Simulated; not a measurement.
`[BH2][GaH][F]` + `BCB(O)F` → `[BH2][Ga]([BH2])[F]` + `CB(O)F`  (redistribution)

Computed with an electronic-structure code on PBE0-D4/def2-TZVP structures; ΔE is electronic, products minus reactants. CCSD(T)/CBS is the MP2 limit (def2-TZVPP, def2-QZVPP) plus CCSD(T) − MP2 in def2-TZVPP, frozen cores. DFT in def2-TZVPP. B3LYP here is the variant with VWN-RPA as its local correlation; programs differ in this. HSE06 is defined as in plane-wave codes. For Ga outer-core shells are correlated without core-valence functions, which leaves a few kJ/mol of doubt a bond. Scalar relativity is left out up to krypton. One conformer a species, not always the lowest.

```
             level  ΔE (kJ/mol)  difference from CCSD(T)/CBS
       LDA (SPW92)         33.4                         12.4
            PBE-D4         24.0                          3.0
         revPBE-D4         25.3                          4.3
           BLYP-D4         22.2                          1.2
         r2SCAN-D4         27.4                          6.4
            B97M-V         32.1                         11.1
           PBE0-D4         24.8                          3.8
          B3LYP-D4         23.0                          2.0
        r2SCANh-D4         27.6                          6.6
        r2SCAN0-D4         27.8                          6.8
          HSE06-D4         24.8                          3.8
          BHLYP-D4         23.4                          2.4
      CAM-B3LYP-D4         25.4                          4.4
           ωB97X-V         24.7                          3.7
           ωB97M-V         28.1                          7.1
            B2PLYP         23.0                          2.0
          PBE-QIDH         26.3                          5.3
               PBE         22.5                          1.5
            revPBE         18.9                         -2.1
              BLYP         18.6                         -2.4
            r2SCAN         27.1                          6.1
              PBE0         23.6                          2.6
             B3LYP         20.7                         -0.3
           r2SCANh         27.2                          6.2
           r2SCAN0         27.4                          6.4
             BHLYP         22.7                          1.7
         CAM-B3LYP         24.3                          3.3
           LC-ωPBE         24.6                          3.6
RPA@PBE/def2-TZVPP         20.2                         -0.8
       HF/def2-SVP         21.7                          0.7
      MP2/def2-SVP         31.5                         10.5
     HF/def2-TZVPP         21.9                          0.9
SCS-MP2/def2-TZVPP         24.6                          3.6
CCSD(T)/def2-TZVPP         22.5                          1.5
     HF/def2-QZVPP         23.4                          2.4
    MP2/def2-QZVPP         26.9                          5.9
SCS-MP2/def2-QZVPP         24.7                          3.7
      HF/CBS(def2)         23.6                          2.6
     MP2/CBS(def2)         25.7                          4.7
    CCSD/CBS(def2)         19.7                         -1.3
       CCSD(T)/CBS         21.0                            0
```

Largest T1 diagnostic among the species: 0.014.

From BLYP to BHLYP (50 % exact exchange), in def2-TZVPP and without D4, ΔE moves by +4.2 kJ/mol. At CCSD(T), def2-SVP lies +5.8 kJ/mol from the extrapolated value and def2-TZVPP +1.5 kJ/mol.

CCSD(T)/CBS has its own doubt, a few kJ/mol and more with outer-core shells, so smaller differences from it don't rank the levels.

Wall-clock times of runs on species here (6 to 10 atoms): LC-wPBE/def2-TZVPP single point (3 runs), 1.6 to 5.5 s each; PBE0-D4/def2-TZVPP single point (4 runs), 1.5 to 4 s each; B3LYP-D4/def2-TZVPP single point (4 runs), 2.3 to 8 s each; r2SCAN-D4/def2-TZVPP single point (4 runs), 3 to 7 s each; wB97M-V/def2-TZVPP single point (4 runs), 6.5 to 17 s each; PBE0-D4/def2-TZVP vibrational analysis (4 runs), 44 s to 2.8 min each. They ran on 2 threads of various Arm Neoverse and Intel Xeon processors (where recorded). Some hosts were shared, so the times are rough. The program was a development build.
